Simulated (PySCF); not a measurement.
## C₆ coefficients of unlike pairs at wB97X-V

Calculated with PySCF 2.14 from the dipole response of each species, C₆(A,B) = (3/π) ∫ α_A(iu) α_B(iu) du, in atomic units, from isotropic polarisabilities. For ions this is the dispersion term alone; charge-induced terms of lower order in 1/R come first.

```
species                configuration                                        basis      relativity  α (bohr³)  C₆ (like pair)
 Mo(2+)                [Kr] 4d4 (5D)  aug-cc-pwCVTZ-PP with ECP28MDF (8s8p7d4f3g)  core potential      10.08           53.46
 At(3+)  [Xe] 4f14 5d10 6s2 6p2 (3P)  aug-cc-pwCVTZ-PP with ECP60MDF (8s7p6d4f1g)  core potential      11.26           78.13
 Al(3+)                    [Ne] (1S)                     dyall-acv3z (19s12p6d4f)   spin-free X2C     0.2790          0.2600
```

(1) Estimate C₆ for Al(3+) with At(3+).

No spin-orbit coupling is included, so At(3+), close to jj coupling, stand for model states.

The other pairs:

```tsv
pair	C₆
Al(3+), Mo(2+)	2.846
At(3+), Mo(2+)	64.50
```

Results:

(1) The integral gives 3.582. The combination rule 2 C_A C_B / (C_A α_B/α_A + C_B α_A/α_B) gives 3.269 and the geometric mean 4.507.
